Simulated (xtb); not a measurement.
C4H11O2Sn, doublet, at a GFN2-xTB geometry (such geometries of metal compounds can be far from the true shape) (the spin is typed, not shown lowest). Base run: GFN0-xTB (xtb).

Here is a job for xtb.
```
$ xtb mol.xyz --gfn 0 --uhf 1 --json

# file mol.xyz
18

Sn     0.15498834     0.58668130     1.09221065
C     -0.18159615    -0.28103511    -1.30622943
C      0.79056007    -1.35186222    -1.65870720
C      0.40734802    -2.05320072    -2.98037972
C      0.50481408    -1.12829693    -4.18578975
H     -1.20481235    -0.61130894    -1.17630138
H     -0.09774279     0.64468135    -1.85913199
H      1.79812903    -0.94273068    -1.76154653
H      0.80303779    -2.11729564    -0.87756553
H      1.08105954    -2.90166149    -3.11974155
H     -0.60919303    -2.44089245    -2.89492110
H      1.50073134    -0.69643982    -4.25832705
H     -0.21856745    -0.32045357    -4.11564389
H      0.30667585    -1.68418088    -5.09945805
O     -1.28350230     2.05105287     1.12084977
H     -2.01994372     1.90244478     1.71076029
O     -0.92167345    -0.76094089     2.26361104
H     -0.57414180    -1.60075401     2.55229480
```

Each row names what was changed in the base input (with any setting that the change needs).

```json
[
 {"change": "base", "ΔE vs base (mEh)": "0.000"},
 {"change": "etemp = 10000", "ΔE vs base (mEh)": "-58.781"},
 {"change": "etemp = 1000", "ΔE vs base (mEh)": "-0.006"}
]
```
